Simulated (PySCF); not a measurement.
## `FCCC(NCC)=O`, C5H10FNO

Cartesian coordinates in Å; atom numbers follow the order of the lines, from 1:
```xyz
18

C     2.762   -0.120   -0.695
C     1.721   -0.120    0.418
N     0.380   -0.115   -0.120
C    -0.517    0.852    0.152
O    -0.290    1.800    0.872
C    -1.871    0.648   -0.531
C    -2.604   -0.577    0.000
F    -1.998   -1.736   -0.434
H     2.662   -1.011   -1.312
H     2.640    0.757   -1.326
H     3.761   -0.106   -0.269
H     1.855   -1.001    1.057
H     1.814    0.779    1.031
H     0.113   -0.897   -0.696
H    -1.729    0.546   -1.609
H    -2.480    1.529   -0.333
H    -2.595   -0.609    1.093
H    -3.634   -0.613   -0.369
```

Computed with GIAO PBE/pcSseg-1 magnetisability, rotational g tensor and spin-rotation constants, non-relativistic, gas phase in PySCF. Geometry: GFN2-xTB.

**Question.** Give the nuclear spin-rotation constants along the inertial axes (H = +C I·J) beside the isotropic shieldings.

**Answer.** Rotational constants 3.0915, 1.2117, 0.9525 GHz. A star marks the isotopologue with that one atom substituted, in its own axes.
```tsv
atom	isotope	Caa (kHz)	Cbb (kHz)	Ccc (kHz)	mean (kHz)	σ (ppm)
N3	14N	0.281	0.126	0.077	0.161	116.9
F8	19F	1.528	0.523	0.265	0.772	401.7
H9	1H	-0.315	0.007	-0.102	-0.136	30.6
H10	1H	-0.329	-0.091	-0.019	-0.146	30.6
H11	1H	0.019	-0.142	-0.086	-0.070	30.5
H12	1H	-0.335	-0.059	-0.012	-0.135	28.8
H13	1H	-0.225	0.031	-0.087	-0.094	27.1
H14	1H	-0.254	0.038	-0.103	-0.106	26.6
H15	1H	-0.344	-0.112	0.023	-0.144	29.0
H16	1H	-0.252	0.010	-0.111	-0.118	29.6
H17	1H	-0.279	-0.131	0.061	-0.116	26.6
H18	1H	0.175	-0.140	-0.070	-0.011	26.5
C1	13C*	0.430	0.198	0.135	0.255	163.8
C2	13C*	0.498	0.256	0.147	0.300	145.8
C4	13C*	1.405	0.464	0.258	0.709	18.4
O5	17O*	-1.202	-0.753	-0.131	-0.695	-70.5
C6	13C*	0.551	0.210	0.206	0.323	137.4
C7	13C*	0.880	0.222	0.279	0.460	93.6
```
For the geometry as given, no vibrational averaging.

**Question.** How do the rotational constants and the g tensor change when H9, H10, H11, H12, H13, H14, H15, H16, H17, H18 are replaced by deuterium?

**Answer.** Constants 2.7538, 1.0274, 0.8358 GHz; g -0.0270, -0.0056, -0.0059, against -0.0299, -0.0067, -0.0067 before.

Timing: the PySCF run behind this (18 atoms in its input) took 70 s on one thread of Arm Neoverse N1, with a peak memory of 0.64 GiB. The host was shared with other jobs.
